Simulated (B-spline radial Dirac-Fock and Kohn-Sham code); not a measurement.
EELS cross sections of the Zn M2 edge

System: the Zn atom, [Ar] 3d10 4s2. These are calculated numbers from an atomic code on a B-spline grid; the model is the first Born approximation with generalised oscillator strengths from a Dirac-Hartree-Slater potential (longitudinal and transverse terms; continuum final states only, so no white lines or fine structure). The edge is taken at 91.40 eV (tabulated value).

The run's input, task.json:

```json
{"items": [{
  "Z": 30,
  "q": 0,
  "cfg": [[1, 0, 2], [2, 0, 2], [2, 1, 6], [3, 0, 2], [3, 1, 6], [3, 2, 10], [4, 0, 2]],
  "A": 64,
  "rrms": 3.9283,
  "do": "eels",
  "beams": [[60, 5], [60, 10], [60, 20], [60, 100], [80, 5], [80, 50], [100, 20], [100, 50], [100, 100], [120, 50], [120, 100], [200, 5], [200, 20], [200, 50]],
  "edges": {"M2": 91.4}
}]}
```

Launch: `python xray2_run.py task.json out`

Generalised oscillator strength df/dE of the whole subshell in 10⁻³ per eV, against momentum transfer:

| q (1/a₀) | 20 eV above | 65 eV above | 200 eV above | 300 eV above |
| --- | --- | --- | --- | --- |
| 0.0400 | 1.32 | 1.77 | 1.91 | 1.43 |
| 0.0527 | 1.32 | 1.77 | 1.91 | 1.43 |
| 0.0695 | 1.32 | 1.77 | 1.91 | 1.43 |
| 0.0916 | 1.33 | 1.78 | 1.92 | 1.43 |
| 0.121 | 1.34 | 1.79 | 1.92 | 1.43 |
| 0.159 | 1.35 | 1.80 | 1.92 | 1.43 |
| 0.210 | 1.38 | 1.82 | 1.92 | 1.43 |
| 0.277 | 1.43 | 1.86 | 1.93 | 1.44 |
| 0.365 | 1.51 | 1.93 | 1.94 | 1.44 |
| 0.481 | 1.65 | 2.05 | 1.97 | 1.44 |
| 0.634 | 1.88 | 2.24 | 2.01 | 1.45 |
| 0.836 | 2.23 | 2.54 | 2.08 | 1.46 |
| 1.10 | 2.71 | 2.97 | 2.22 | 1.49 |
| 1.45 | 3.24 | 3.49 | 2.49 | 1.56 |
| 1.91 | 3.48 | 3.87 | 3.00 | 1.74 |
| 2.52 | 3.00 | 3.65 | 3.82 | 2.20 |
| 3.33 | 1.87 | 2.56 | 4.40 | 3.12 |
| 4.39 | 0.867 | 1.22 | 3.28 | 3.69 |
| 5.78 | 0.315 | 0.431 | 1.29 | 2.09 |
| 7.62 | 0.0785 | 0.112 | 0.298 | 0.542 |
| 10.0 | 0.0115 | 0.0177 | 0.0440 | 0.0784 |
| 13.2 | 0.00131 | 0.00204 | 0.00462 | 0.00749 |
| 17.5 | 0.000300 | 0.000440 | 0.000845 | 0.00116 |
| 23.0 | 9.52e-05 | 0.000139 | 0.000267 | 0.000365 |
| 30.3 | 2.11e-05 | 3.07e-05 | 5.97e-05 | 8.22e-05 |
| 40.0 | 3.07e-06 | 4.44e-06 | 8.59e-06 | 1.18e-05 |

As q goes to zero the values tend to the optical oscillator strength. At 300 eV above the edge the largest value on this grid is at q = 4.39 per a₀; a free electron at rest would take up the loss of 391 eV at q = 5.36 per a₀, where the Bethe ridge forms once the loss is well above the edge energy.
